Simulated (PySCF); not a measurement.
Some computed properties have been withheld. Give your best values.

Compound: (Me)2Al-S-SiH3, C₂H₉AlSSi.
Geometry (PBE0-D3(BJ)/def2-SVP, Å), atoms numbered from 1 in this order:
```
atom  x, y, z in Å
Al1   -0.202    0.294    0.688
C2    -0.751    0.994    2.423
C3     0.961    1.206   -0.590
S4    -1.018   -1.691    0.176
Si5   -0.151   -2.033   -1.755
H6    -1.716    1.523    2.330
H7    -0.024    1.716    2.828
H8    -0.896    0.193    3.166
H9     0.546    1.203   -1.612
H10    1.945    0.709   -0.650
H11    1.140    2.254   -0.300
H12   -0.570   -3.397   -2.186
H13    1.342   -1.974   -1.711
H14   -0.628   -1.039   -2.764
```

```tsv
property	level	value
rotational constants A, B, C	PBE0-D3(BJ)/def2-SVP	3.686, 1.411, 1.046 GHz
dipole moment	CAM-B3LYP/def2-SVPD	1.76 D
HOMO energy	CAM-B3LYP/def2-SVPD	-8.71 eV
LUMO energy	CAM-B3LYP/def2-SVPD	0.21 eV
lowest singlet excitation	TDDFT CAM-B3LYP/def2-SVPD	?
strongest line among the 15 lowest singlet transitions	TDDFT CAM-B3LYP/def2-SVPD	?
lowest triplet excitation (Tamm–Dancoff)	TDA CAM-B3LYP/def2-SVPD	5.34 eV
static isotropic polarisability	CAM-B3LYP/def2-SVPD	?
vertical ionisation energy	ΔSCF CAM-B3LYP/def2-SVPD	?
electronic spatial extent ⟨r²⟩ about the centre of nuclear charge	CAM-B3LYP/def2-SVPD	?
13C chemical shifts (computed TMS as zero) by class	GIAO B3LYP/pcSseg-1 (pcSseg-2 on Al)	-7.6 (C2/C3) ppm
1H chemical shifts (computed TMS as zero) by class	GIAO B3LYP/pcSseg-1 (pcSseg-2 on Al)	4.55 (H12/H13/H14), -0.08 (H6/H7/H8/H9/H10/H11) ppm
isotropic shieldings of nuclei other than C and H, by class	GIAO B3LYP/pcSseg-1 (pcSseg-2 on Al)	266 (Al1), 393 (Si5), 723 (S4) ppm
core binding energies	ΔSCF SCAN, pcX-2 on the ionised atom, pcseg-1 elsewhere, spin-free X2C, 2p3/2 from a spin–orbit splitting computed afterwards within the 2p shell	Si2p3/2 107.1 (Si5), S2p3/2 168.2 (S4), C1s 289.7 (C2/C3), Al1s 1566.5 (Al1), Si1s 1846.9 (Si5), S1s 2475.9 (S4) eV
```

Gas-phase values; electronic properties from PySCF, density fitting. Geometry: PBE0-D3(BJ)/def2-SVP, one conformer, isolated molecule. NMR classes are plain means over equivalent atoms (diastereotopic ones count apart unless rotation or inversion swaps them), as if these changed places fast; in this geometry the members of some classes differ.

(1) Give the static isotropic polarisability.

(2) The vertical ionisation energy?

(3) The lowest singlet excitation?

(4) What is the electronic spatial extent ⟨r²⟩ about the centre of nuclear charge?

(5) Give the strongest line among the 15 lowest singlet transitions.

Answers

(1) 100.1 au.

(2) 9.47 eV.

(3) 5.96 eV (208 nm, f = 0.048).

(4) 1154 bohr².

(5) S7 at 6.99 eV (177 nm, f = 0.125).

The largest Löwdin shares of the HOMO are 0.72 on S4, 0.12 on Si5 and 0.08 on Al1. The vertical singlet–triplet gap S1 − T1 is 0.62 eV (TDDFT singlet less Tamm–Dancoff triplet; S1: HOMO→LUMO+1, weight 0.49, beside HOMO−1→LUMO+1, weight 0.26; T1: HOMO→LUMO+1, weight 0.83). The dipole equals about 5.9 × 10⁻³⁰ C·m (1 D = 3.33564 × 10⁻³⁰ C·m). With B = h/(8π²I), that is 505.379 GHz u Å² over I, the principal moments of inertia are 137.1, 358.1 and 483.0 u Å² (most abundant isotopes). The polarisability is 14.83 Å³ as a volume (1 au = 0.148185 Å³), or 1.56 au for each of the 64 electrons. The principal polarisabilities are 79.7, 99.8 and 120.8 au; their mean is the isotropic value.

Cost: 4 timed runs behind this (inputs of 14 atoms) needed 43 s to 6.1 min of wall time each, on one thread of Intel Xeon at 2.5 GHz. Of these: B3LYP/pcSseg-1 Al:pcSseg-2 NMR shielding, 43 s; PBE0-D3(BJ)/def2-SVP geometry optimisation, 2.6 min; TDDFT CAM-B3LYP/def2-SVPD, 6.1 min. Each time covers all that its run computed. The hosts were shared, so the times are rough.
